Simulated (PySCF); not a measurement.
C$_{2}$H$_{7}$OSi, charge +1, singlet, at a GFN2-xTB geometry (a state made from the parent by changing its charge); PBE0/6-31G, TDA (PySCF).

This input is right and runs as meant.

Here is a job for PySCF.
```python
from pyscf import gto, scf, dft, tdscf

mol = gto.Mole()
mol.atom = '''
    C     1.68399275   -0.75627949    0.18662392
    Si   -0.01381638    0.00313002   -0.00052873
    C    -1.71508915   -0.72275243    0.29665424
    O     0.12122389    1.49745351   -0.49249098
    H     1.86753765   -1.08765356    1.20863016
    H     1.80838456   -1.62955485   -0.45361907
    H     2.45673801   -0.03061478   -0.07744533
    H    -2.32074442   -0.70398800   -0.61195803
    H    -2.26136387   -0.16000297    1.05668296
    H    -1.67002799   -1.75793249    0.63252440
    H    -0.47030742    2.22048985   -0.70715399
'''
mol.basis = '6-31g'
mol.charge = 1
mol.verbose = 4
mol.build()

mf = dft.RKS(mol)
mf.xc = 'pbe0'
mf.kernel()
td = mf.TDA()
td.nstates = 5
td.kernel()
td.analyze()
```

It converges to -444.51527 Eh.

Edit:
```diff
 td.nstates = 5
+td.max_cycle = 1
 td.kernel()
```

**Question.** Predict the outcome of the edited job.

**Answer.** td.max_cycle is too small. The run doesn't converge: `TD-SCF states [0, 1, 2, 3, 4] not converged.`.

Edit:
```diff
 td = mf.TDA()
-td.nstates = 5
+td.nstate = 5
 td.kernel()
```

**Question.** What does the program do after this edit?

**Answer.** td.nstate is no attribute, so the default of three states ran. The run ends without an error and gives excitation energies of 5.68, 7.15, 7.85 eV, where the correct input gives 5.68, 7.15, 7.85, 7.94, 8.14 eV.

Edit:
```diff
 mf.kernel()
-td = mf.TDA()
+td = mf.TDDFT_TDA()
 td.nstates = 5
```

**Question.** Predict the outcome of the edited job.

**Answer.** The class name is misspelt. The run stops with an error: `AttributeError: 'RKS' object has no attribute 'TDDFT_TDA'`.
